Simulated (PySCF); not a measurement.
Positional isomers: butadiene amino+boryl. All species are isolated molecules in the gas phase. One relaxed conformer stands for each flexible species; it need not be the lowest. Strings in code marks are SMILES. All members: neutral, multiplicity 1. Level: PBE-D3(BJ)/def2-TZVP // PBE0-D4/def2-TZVP (PySCF). Delta-SCF ions had no search for a lower state.  The removal energy is E(N − 1 electrons) − E(N electrons) at the parent's geometry; ε(HOMO) is measured against the vacuum level.

```json
[
 {"species": "`B/C(C=C)=C\\N`", "−ε(HOMO) (eV)": "4.88", "vertical ionisation energy (Delta-SCF) (eV)": "7.61"},
 {"species": "`B/C=C\\C=C/N`", "−ε(HOMO) (eV)": "5.09", "vertical ionisation energy (Delta-SCF) (eV)": "7.80"},
 {"species": "`BC(=C)C(=C)N`", "−ε(HOMO) (eV)": "5.14", "vertical ionisation energy (Delta-SCF) (eV)": "8.08"},
 {"species": "`B/C(C=C)=C/N`", "−ε(HOMO) (eV)": "5.16", "vertical ionisation energy (Delta-SCF) (eV)": "withheld"},
 {"species": "`B/C=C/C=C\\N`", "−ε(HOMO) (eV)": "5.18", "vertical ionisation energy (Delta-SCF) (eV)": "7.86"},
 {"species": "`B/C=C/C(=C)N`", "−ε(HOMO) (eV)": "5.47", "vertical ionisation energy (Delta-SCF) (eV)": "8.31"},
 {"species": "`B/C=C(\\N)C=C`", "−ε(HOMO) (eV)": "5.56", "vertical ionisation energy (Delta-SCF) (eV)": "8.39"},
 {"species": "`B/C=C(/N)C=C`", "−ε(HOMO) (eV)": "5.62", "vertical ionisation energy (Delta-SCF) (eV)": "8.41"}
]
```

Fit vertical ionisation energy (Delta-SCF) = a + b·x to the 7 complete rows by least squares, with x = −ε(HOMO) in eV. Give a, b and the rms residual, and predict the withheld value.

Means of the 7 rows: x̄ = 5.2771, ȳ = 8.0657 eV. Σ(x − x̄)² = 0.45574 and Σ(x − x̄)(y − ȳ) = 0.50561, so b = 1.109 and a = ȳ − b·x̄ = 2.213 eV. The rms residual is 0.079 eV. At x = 5.16 the line gives 7.94 eV. The run for `B/C(C=C)=C/N` gave 7.89 eV, so the line is off by 0.05 eV, within twice the rms residual.

Codes: PySCF.
